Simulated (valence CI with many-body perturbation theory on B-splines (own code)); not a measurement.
## Bk XXXV: what the settings do

Calculated by configuration interaction combined with many-body perturbation theory (CI+MBPT): three valence electrons over a frozen Dirac-Fock core [Kr] 4d10 4f14, radial functions for each j: 6 s, 6 p, 5 d, 3 f, 1 g, with the one-electron correlation potential Σ1, the two-electron term Σ2, the three-electron term Σ3, Breit, model QED; selected CI, second order for the rest, scaled by the run's own slope (own B-spline code, finite nucleus).

No measured spectrum was set against this ion. As an estimate, large intervals hold to a few tenths of a per cent, small ones and those within an open d or f shell to about a per cent. The list stops below the first excitations out of the core.

The reference run has the lowest level (5s^2 5p1/2) J=1/2 and an ionisation energy of 1240.95 eV. Its largest variational space holds 1886 state functions.

Levels are named by their leading jj configuration (3d3/2^4 stands for four electrons in 3d with j = 3/2), which in mixed levels can hold well under half, so a name can repeat and another be missing. Letters in brackets count levels of one name in rising energy.

Changed runs:
A. logarithmic knot step 0.27 → 0.33; cutoff of virtual states (hartree) 18818 → 9120
B. Breit term on → off; cutoff of virtual states (hartree) 18818 → 76000
C. correlating orbitals by l 3 3 3 2 1 → 4 4 3 0 0
D. Davidson iteration limit 60 → 2 (bad on purpose)

Excitation energies of the reference run in cm⁻¹, and shifts in cm⁻¹:

```
                     Level  Reference        A      B       C  D
        (5s 5p1/2^2) J=1/2     628315     -3.0  -5952     +76  0
        (5s^2 5p3/2) J=3/2     826690      -24  +8882     -36  0
(5s 5p1/2 5p3/2) J=3/2 [a]    1380420      -27  +2923    -388  0
    (5s 5p1/2 5p3/2) J=5/2    1427890      -27  +3164     -13  0
(5s 5p1/2 5p3/2) J=3/2 [b]    1488600      -28  +3176    +236  0
    (5s 5p1/2 5p3/2) J=1/2    1494980      -27  +2942    +180  0
    Ionisation energy (eV)    1240.95  -0.0095  +2.08  -0.042  0
```

Run D: The Davidson iterations stopped at their limit.

Timing: 5 timed runs behind this (1 unconverged or failed) lasted 58 to 88 s of wall time each (median 72 s), on one thread of Arm Neoverse V1. The hosts were shared, so the times are rough.
